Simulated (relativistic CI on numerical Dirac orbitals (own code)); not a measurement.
Forbidden lines of No31+

These numbers are calculated, not measured: Dirac-Coulomb-Breit CI, separate exchange-only KLI orbitals for each configuration, a model potential for QED, unscaled Slater integrals (own radial code, finite nucleus).

Configurations in the expansion (outside the closed core [Kr] 4d10 4f14): 5s²5p⁶5d³, 5s²5p⁶5d²5f, 5s²5p⁵5d⁴, 5s²5p⁶5d²5g, 5s²5p⁶5d²6s, 5s5p⁶5d⁴, 5s²5p⁵5d³5f, 5s²5p⁶5d²6p, 5s²5p⁶5d5f6s, 5s²5p⁵5d³5g, 5s5p⁶5d³5f, 5s²5p⁶5d6s6p, 5s²5p⁶5d²6d, 5s²5p⁶5d5f5g, 5s²5p⁵5d³6s, 5s5p⁶5d³5g, 5s²5p⁶5d²6f, 5s²5p⁶5d5g6p, 5s²5p⁶5d²7s, 5s²5p⁶5d²7p, 5s²5p⁶5d²6g, 5s5p⁶5d²5f6s, 5s²5p⁶5d²7d, 5s²5p⁶5d5f², 5s²5p⁶5f³, 5s²5p⁶5f²5g, 5s²5p⁶5f²6s, 5s²5p⁵5d5f³, 5s²5p⁶5d6s², 5s²5p⁶5f6s², 5s²5p⁶5g6s², 5s²5p⁵5d5f6s², 5s²5p⁶5d6p², 5s²5p⁶5f6p², 5s²5p⁶5g6p², 5s²5p⁶6s6p², 5s²5p⁵5d5f6p². Double excitations out of closed p, d and f shells are left out; levels of such configurations are missing from the list, as are those of other unlisted configurations, and high levels can miss mixing partners. These lack a partner that the ground configuration has and come out too high: 5s²5p⁶5d²6p, 5s²5p⁵5d³5g, 5s5p⁶5d³5f, 5s²5p⁶5d²6d, 5s²5p⁵5d³6s.

```tsv
λ vac (Å)	Lower	Upper	Type	A (s⁻¹)	gf	Branching (%)
53.919	5s²5p⁶5d³ ⁴F3/2 [1]	5s²5p⁶5d²6s ⁴P1/2 [179]	E2	6.31e+07	5.50e-05	31.0
54.961	5s²5p⁶5d³ ⁴F5/2 [2]	5s²5p⁶5d²6s ⁴F7/2 [200]	E2	4.58e+07	1.66e-04	25.1
55.258	5s²5p⁶5d³ ⁴F3/2 [1]	5s²5p⁶5d²6s ⁴F5/2 [164]	E2	7.22e+07	1.98e-04	36.1
55.353	5s²5p⁶5d³ ⁴P3/2 [3]	5s²5p⁶5d²6s ⁴F7/2 [200]	E2	1.84e+07	6.78e-05	10.1
55.504	5s²5p⁶5d³ ⁴F3/2 [1]	5s²5p⁶5d²6s ⁴F3/2 [160]	E2	2.80e+07	5.17e-05	19.5
55.703	5s²5p⁶5d³ ²G7/2 [4]	5s²5p⁶5d²6s ⁴F7/2 [200]	E2	1.43e+07	5.31e-05	7.8
55.708	5s²5p⁶5d³ ²H9/2 [5]	5s²5p⁶5d²6s ⁴F7/2 [200]	E2	1.00e+07	3.73e-05	5.5
58.868	5s²5p⁶5d³ ⁴F5/2 [2]	5s²5p⁶5d²6s ⁴P1/2 [179]	E2	1.70e+07	1.77e-05	8.4
60.468	5s²5p⁶5d³ ⁴F5/2 [2]	5s²5p⁶5d²6s ⁴F5/2 [164]	E2	1.46e+07	4.80e-05	7.3
60.763	5s²5p⁶5d³ ⁴F5/2 [2]	5s²5p⁶5d²6s ⁴F3/2 [160]	E2	3.65e+07	8.09e-05	25.5
60.902	5s²5p⁶5d³ ⁴F7/2 [8]	5s²5p⁶5d²6s ⁴F7/2 [200]	E2	2.27e+07	1.01e-04	12.4
60.943	5s²5p⁶5d³ ⁴P3/2 [3]	5s²5p⁶5d²6s ⁴F5/2 [164]	E2	5.69e+06	1.90e-05	2.8
61.243	5s²5p⁶5d³ ⁴P3/2 [3]	5s²5p⁶5d²6s ⁴F3/2 [160]	E2	3.08e+07	6.93e-05	21.5
61.332	5s²5p⁶5d³ ⁴F9/2 [9]	5s²5p⁶5d²6s ⁴F7/2 [200]	E2	2.90e+07	1.31e-04	15.9
61.368	5s²5p⁶5d³ ²G7/2 [4]	5s²5p⁶5d²6s ⁴F5/2 [164]	E2	3.33e+07	1.13e-04	16.7
61.374	5s²5p⁶5d³ ²H9/2 [5]	5s²5p⁶5d²6s ⁴F5/2 [164]	E2	6.07e+07	2.06e-04	30.4
61.672	5s²5p⁶5d³ ²G7/2 [4]	5s²5p⁶5d²6s ⁴F3/2 [160]	E2	2.25e+07	5.13e-05	15.7
61.718	5s²5p⁶5d³ ²D5/2 [7]	5s²5p⁶5d²6s ⁴P1/2 [179]	E2	9.46e+07	1.08e-04	46.5
61.725	5s²5p⁶5d³ ⁴P1/2 [6]	5s²5p⁶5d²6s ⁴F3/2 [160]	E2	1.69e+07	3.86e-05	11.8
62.163	5s²5p⁶5d³ ²H11/2 [13]	5s²5p⁶5d²6s ⁴F7/2 [200]	E2	1.25e+07	5.80e-05	6.9
```

Terms are leading LS components. Brackets give the number of a level in order of energy, since labels repeat. The list gives strong lines, with weight on those to low levels, among the lowest 400 of 9538 levels, so that lines to higher ones, which can be the strongest, are missing. Levels whose partners in the same complex of configurations lie outside the list can be far off, and so can their lines. Rates are taken at the computed energies, electric ones in the length gauge.

At this charge energies of transitions that change n are usually good to better than 1 %, and those within a shell (Δn = 0) to a few per cent. Terms inside the open d or f shell come out 10 to 20 % too wide with unscaled integrals.

LS names give the leading component of a level, which can be under half, so a name can repeat, a term be missing and a line seem to break the LS rules.

The run behind this needed 14 s of wall time on one thread of Intel Xeon Platinum 8375C (Ice Lake). The host was shared with other jobs, which can slow a run.
